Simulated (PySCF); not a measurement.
Input for PySCF:
```python
from pyscf import gto, scf, dft

mol = gto.M(
    atom='''
C     0.011373    0.000430    0.891075
C     0.062646   -0.660086   -0.417299
C     0.042471    0.661450   -0.417679
H    -0.793042   -0.011643    1.608887
H     0.070983   -1.567004   -0.972284
H     0.023123    1.567880   -0.973188
''',
    basis='cc-pvdz',
    charge=0,
    spin=1,
    verbose=5,
)

mf = dft.UKS(mol)
mf.xc = 'r2scan'
mf.kernel()
```

Task: Give the total energy at the level R2SCAN/cc-pVDZ in PySCF.

Result: -115.8880 Eh

Task: What dipole moment does R2SCAN/cc-pVDZ give?

Result: 1.43 D

Task: What is the computed Mulliken (on the basis functions themselves) charges in atom order (R2SCAN/cc-pVDZ)?

Result: C1 -0.08, C2 0.01, C3 0.01, H4 0.04, H5 0.01, H6 0.01

These values belong to the state on which the SCF converged, which isn't shown to be the lowest.
